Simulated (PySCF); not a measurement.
B(H)3(AsH3) (AsBH6), SMILES B.[AsH3] (of its parts, which are bonded in the computed structure), neutral, multiplicity 1.

Coordinates come from a PBE0-D3(BJ)/def2-TZVP optimisation.

These are PySCF with PBE0/def2-TZVPD values and carry that method's errors.

The molecule is in vacuum.

Computed frontier levels, gap, dipole moment and polarisability:
```json
{
 "highest_occupied_level": "-8.64 eV",
 "lowest_empty_level": "-0.36 eV",
 "orbital_gap": "8.28 eV",
 "dipole_moment": "3.86 D",
 "quadrupole, principal values (traceless, Buckingham form, about the centre of nuclear charge)": "-5.91, 2.96, 2.96 D·Å",
 "mean_static_polarisability": "53.1 bohr³ (7.87 Å³)",
 "polarisability_principal_values": "47.0, 47.0, 65.2 bohr³"
}
```
